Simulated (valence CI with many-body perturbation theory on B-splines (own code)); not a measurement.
**Level structure of Fr⁵⁶⁺**

Level of theory: configuration interaction combined with many-body perturbation theory (CI+MBPT): three valence electrons over a frozen Dirac-Fock core [Ar] 3d10, radial functions for each j: 9 s, 9 p, 8 d, 6 f, 3 g, 1 h, with the one-electron correlation potential Σ1, the two-electron term Σ2, the three-electron term Σ3, Breit, model QED; selected CI, second order for the rest, scaled by the run's own slope (own B-spline code, finite nucleus).

The last digits are not significant, and no measured levels were compared; by estimate large intervals hold to a few tenths of a per cent, small ones and those within an open d or f shell to about a per cent.

Levels 1 to 36 of 36, with energies above the lowest level, (4s^2 4p1/2) J=1/2. "Leading %" is the weight of the configuration and term that name the level; weights of strongly mixed levels are sums over their largest components and can fall short, so below about 35 % the name and the second component can differ from the true leading terms, or belong to a minority configuration. In the jj column 3d3/2^4 stands for four electrons in 3d with j = 3/2. Lifetimes count E1, E2, E3, M1 and M2 decay at the calculated energies, and are blank where another channel may lead or the interval is too uncertain; long ones can be off by a factor of two.

```tsv
No.	Configuration	Term	J	E (eV)	Leading %	Leading jj	Lifetime	Second component
1	4s2 4p	2P°	1/2	0.00	100	4s^2 4p1/2 (100 %)		
2	4s 4p2	4P	1/2	132.38	52	4s 4p1/2^2 (99 %)	17.5 ps	31 % 4s 4p2 2S
3	4s2 4p	2P°	3/2	233.53	99	4s^2 4p3/2 (99 %)	7.46 ns	
4	4s 4p2	4P	3/2	348.18	89	4s 4p1/2 4p3/2 (100 %)	48.0 ps	8 % 4s 4p2 2D
5	4s 4p2	2D	5/2	359.17	62	4s 4p1/2 4p3/2 (99 %)	40.5 ps	37 % 4s 4p2 4P
6	4s 4p2	2D	3/2	374.02	59	4s 4p1/2 4p3/2 (95 %)	676 fs	34 % 4s 4p2 2P
7	4s 4p2	2P	1/2	376.41	69	4s 4p1/2 4p3/2 (99 %)	382 fs	30 % 4s 4p2 4P
8	4s2 4d	2D	3/2	442.65	95	4s^2 4d3/2 (95 %)	257 fs	
9	4s2 4d	2D	5/2	489.09	97	4s^2 4d5/2 (97 %)	1.56 ps	
10	4p3	2P°	3/2	505.71	46	4p1/2^2 4p3/2 (94 %)	882 fs	27 % 4p3 2D°
11	4s 4p 4d	4F°	3/2	547.04	77	4s 4p1/2 4d3/2 (99 %)	7.13 ps	17 % 4s 4p 4d 2D°
12	4s 4p 4d	4F°	5/2	557.17	43	4s 4p1/2 4d3/2 (98 %)	15.1 ps	30 % 4s 4p 4d 2F°
13	4s 4p 4d	4D°	1/2	573.53	56	4s 4p1/2 4d3/2 (99 %)	261 fs	37 % 4s 4p 4d 2P°
14	4s 4p 4d	4D°	3/2	576.10	32	4s 4p1/2 4d3/2 (94 %)	233 fs	24 % 4s 4p 4d 2P°
15	4s 4p2	4P	5/2	588.69	61	4s 4p3/2^2 (98 %)	1.33 ps	38 % 4s 4p2 2D
16	4s 4p 4d	4P°	5/2	605.91	39	4s 4p1/2 4d5/2 (99 %)	1.53 ps	30 % 4s 4p 4d 4D°
17	4s 4p2	2S	1/2	609.59	68	4s 4p3/2^2 (99 %)	543 fs	18 % 4s 4p2 4P
18	4s 4p2	2P	3/2	613.69	60	4s 4p3/2^2 (99 %)	262 fs	30 % 4s 4p2 2D
19	4s 4p 4d	4F°	7/2	613.77	41	4s 4p1/2 4d5/2 (98 %)	1.92 ps	35 % 4s 4p 4d 2F°
20	4s 4p 4d	2F°	5/2	621.31	52	4s 4p1/2 4d5/2 (97 %)	1.73 ps	21 % 4s 4p 4d 2D°
21	4s 4p 4d	2D°	3/2	623.46	38	4s 4p1/2 4d5/2 (93 %)	1.04 ps	38 % 4s 4p 4d 2P°
22	4p2 4d	2D	3/2	700.24	41	4p1/2^2 4d3/2 (99 %)	4.52 ps	34 % 4p2 4d 4F
23	4s2 4f	2F°	5/2	703.86	97	4s^2 4f5/2 (97 %)	2.49 ps	
24	4s2 4f	2F°	7/2	719.12	97	4s^2 4f7/2 (97 %)	3.02 ps	
25	4p3	4S°	3/2	734.82	52	4p1/2 4p3/2^2 (97 %)	284 fs	45 % 4p3 2D°
26	4p3	2D°	5/2	736.33	91	4p1/2 4p3/2^2 (91 %)	418 fs	
27	4p3	2P°	1/2	745.99	94	4p1/2 4p3/2^2 (94 %)	372 fs	5 % 4s 4p 4d 2P°
28	4p2 4d	2D	5/2	756.86	33	4p1/2^2 4d5/2 (97 %)	1.59 ps	20 % 4p2 4d 4D
29	4s 4p 4d	4D°	3/2	791.23	44	4s 4p3/2 4d3/2 (99 %)	331 fs	36 % 4s 4p 4d 4P°
30	4s 4p 4d	4P°	1/2	791.38	84	4s 4p3/2 4d3/2 (99 %)	366 fs	14 % 4s 4p 4d 4D°
31	4s 4p 4d	4D°	5/2	791.58	47	4s 4p3/2 4d3/2 (95 %)	292 fs	22 % 4s 4p 4d 4F°
32	4s 4p 4d	4F°	7/2	796.62	42	4s 4p3/2 4d3/2 (93 %)	362 fs	35 % 4s 4p 4d 2F°
33	4s 4p 4d	2D°	3/2	811.07	62	4s 4p3/2 4d3/2 (91 %)	200 fs	20 % 4s 4p 4d 4P°
34	4s 4p 4d	2P°	1/2	819.61	71	4s 4p3/2 4d3/2 (95 %)	169 fs	22 % 4s 4p 4d 4D°
35	4s 4p 4d	2F°	5/2	819.76	65	4s 4p3/2 4d3/2 (95 %)	162 fs	17 % 4s 4p 4d 2D°
36	4s 4p 4f	4G	5/2	820.24	65	4s 4p1/2 4f5/2 (99 %)	1.83 ps	13 % 4s 4p 4f 4F
```

The ionisation energy to 4s2 1S_0 of the next ion comes out as 3636.2 eV (NIST: 3635 ± 5 eV (theoretical)). All 36 levels together are meant to be complete up to 823.25 eV.

Time and hardware: the run behind this took 30 s (wall time) on one thread of Arm Neoverse V2. The host was shared, so the time is rough.
